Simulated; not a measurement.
`C[S][Zn][SH]` + HCl → `[SH][Zn][Cl]` + CH₃SH at 298.15 K and 1 bar (ligand exchange at a Zn–S bond).

Computed with an electronic-structure code on PBE0-D4/def2-TZVP structures; ΔE is electronic, products minus reactants. CCSD(T)/CBS adds triple-zeta CCSD(T) − MP2 to the extrapolated MP2 energy (def2 sets, frozen cores). This one scheme is used for every species. Scalar relativity is left out up to krypton. One conformer a species, not always the lowest.

| species | CCSD(T)/CBS energy (Eh) | H − E (kJ/mol) | S (J/(mol·K)) |
| --- | --- | --- | --- |
| `C[S][Zn][SH]` | -2614.45500 | 147.8 | 366.5 |
| HCl | -460.38127 | 26.6 | 186.8 |
| `[SH][Zn][Cl]` | -2636.62673 | 42.0 | 306.5 |
| CH₃SH | -438.22835 | 133.0 | 253.2 |

H − E and S are ideal-gas, rigid-rotor, harmonic terms from PBE0-D4/def2-TZVP, for one conformer and one mirror image of each species. 1 Eh = 2625.50 kJ/mol, R = 8.31446 J/(mol·K).

Q: By hand: ΔE, ΔH, ΔS and ΔG.

A: ΔE = (-2636.62673) + (-438.22835) − (-2614.45500) − (-460.38127) = -0.01881 Eh = -49.4 kJ/mol. Δ(H − E) = 42.0 + 133.0 − 147.8 − 26.6 = 0.6, so ΔH = -48.8 kJ/mol. ΔS = 306.5 + 253.2 − 366.5 − 186.8 = 6.4 J/(mol·K). ΔG = -48.8 − 298.15 × (6.4)/1000 = -50.7 kJ/mol.

Q: By hand: the equilibrium constant, and the temperature at which ΔG would vanish if ΔH and ΔS stayed fixed.

A: log₁₀ K = −ΔG/(RT ln 10) = 8.9. ΔH and −TΔS have one sign here, so there is no such temperature.

The number of gas molecules stays the same, so ΔS is small and ΔH decides. A doubt of 5 kJ/mol in ΔE shifts log₁₀ K by 0.9 here. Other conformers and mirror images would add mixing entropy, several J/(mol·K) or more a flexible species. These are equilibria of isolated gas molecules and say nothing of rates. Largest T1 diagnostic: 0.014 (customary marks: 0.02 for closed shells, 0.045 for open ones).

ΔS is within the doubt of such terms, so its sign, and with it that verdict, could turn.

Wall times of runs on species here (2 to 8 atoms): PBE0-D4/def2-TZVP relaxation (4 runs), 0.65 to 59 s each; PBE0-D4/def2-TZVP vibrational analysis (4 runs), 1.5 to 87 s each. They ran on 2 to 4 threads of Arm Neoverse V2 or Intel Xeon 6975P-C (where recorded). Some hosts were shared, and the program was a development build.
